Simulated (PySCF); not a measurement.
`C[Si@@H](N)[C@@H]1CCO1`, C4H11NOSi

Geometry (Å), atoms numbered from 1 in this order:
```xyz
18

C    -1.580    1.917    0.160
Si   -1.145    0.119    0.580
N    -1.511   -0.829   -0.812
C     0.733   -0.111    0.812
C     1.644    0.084   -0.407
C     1.924   -1.411   -0.269
O     1.051   -1.527    0.851
H    -1.274    2.595    0.950
H    -2.652    2.029    0.034
H    -1.106    2.246   -0.759
H    -1.794   -0.283    1.841
H    -2.445   -0.814   -1.189
H    -1.146   -1.768   -0.835
H     1.117    0.371    1.716
H     2.501    0.735   -0.254
H     1.126    0.364   -1.321
H     1.596   -2.034   -1.107
H     2.953   -1.677   -0.004
```

Method: TDDFT wB97X-D/def2-SVPD circular dichroism and optical rotation, one conformer, gas phase (PySCF 2.14.0). Geometry: GFN2-xTB.

The molecule is flexible and this is one conformer; a measurement averages over conformers. States above about 8.6 eV (minus the energy of the highest occupied orbital) lie near or above the ionisation threshold and depend on the basis.

Question: Draw the ECD and absorption spectra from the lowest 16 states, each a Gaussian of half-width 0.25 eV at 1/e height.

Answer: 
| E (eV) | λ (nm) | Δε (L mol⁻¹ cm⁻¹) | ε (L mol⁻¹ cm⁻¹) |
| --- | --- | --- | --- |
| 5.90 | 210 | -0.08 | 3.55 |
| 6.05 | 205 | -0.65 | 27.5 |
| 6.20 | 200 | -2.48 | 106 |
| 6.35 | 195 | -5.01 | 233 |
| 6.50 | 191 | -6.99 | 427 |
| 6.65 | 187 | -9.17 | 856 |
| 6.80 | 182 | -7.21 | 1490 |
| 6.95 | 179 | +2.99 | 2040 |
| 7.10 | 175 | +13.79 | 2160 |
| 7.25 | 171 | +16.20 | 2000 |
| 7.40 | 168 | +4.78 | 2610 |
| 7.55 | 164 | -13.03 | 3860 |
| 7.70 | 161 | -17.18 | 3840 |
| 7.85 | 158 | -4.00 | 2990 |
| 8.00 | 155 | +12.55 | 4000 |
| 8.15 | 152 | +19.94 | 6330 |
| 8.30 | 149 | +3.03 | 7020 |
| 8.45 | 147 | -35.48 | 7060 |
| 8.60 | 144 | -54.80 | 8250 |

Δε uses R in velocity form, ε uses f in length form. Only the states computed contribute, so the short-wavelength end is incomplete.

The PySCF run behind this (18 atoms in its input) took 2 min of wall time on one thread of Arm Neoverse V1, with a peak memory of 1.1 GiB. The host was shared with other jobs.
